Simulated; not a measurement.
All-electron atom: Md2+ in [Rn] 5f13 (the NIST ground configuration). All-electron calculation, scalar-relativistic Kohn-Sham, B86b exchange with PBE correlation, spin-unpolarised, spherical densities, point nucleus. Program: a radial shooting solver on a logarithmic mesh with Libxc functionals.

Radial electron density D(r) = 4 pi r^2 rho(r):

| r (bohr) | D(r) (e/bohr) |
|---|---|
| 0.001279 | 49.36 |
| 0.001747 | 68.16 |
| 0.002406 | 91.41 |
| 0.003287 | 115.8 |
| 0.004491 | 137.5 |
| 0.006184 | 150.2 |
| 0.008448 | 148.4 |
| 0.01154 | 136.3 |
| 0.01589 | 131.0 |
| 0.02171 | 152.9 |
| 0.02967 | 192.2 |
| 0.04085 | 201.3 |
| 0.05581 | 169.5 |
| 0.07625 | 170.6 |
| 0.105 | 200.4 |
| 0.1434 | 156.7 |
| 0.196 | 132.2 |
| 0.2699 | 147.5 |
| 0.3687 | 85.10 |
| 0.5037 | 53.69 |
| 0.6937 | 48.79 |
| 0.9476 | 29.22 |
| 1.295 | 16.23 |
| 1.783 | 6.929 |
| 2.436 | 1.710 |
| 3.327 | 0.2083 |
| 4.582 | 0.01039 |
| 6.26 | 0.0002272 |

D(r) has 5 maxima, at r = 0.00697, 0.0368, 0.104, 0.251, 0.563 bohr, and minima at 0.0148, 0.0650, 0.181, 0.516 bohr, inside which lie 1.81, 10.69, 30.21, 63.67 electrons.

Timing: the calculation behind this needed 0.32 s of wall time on one thread (processor not recorded).
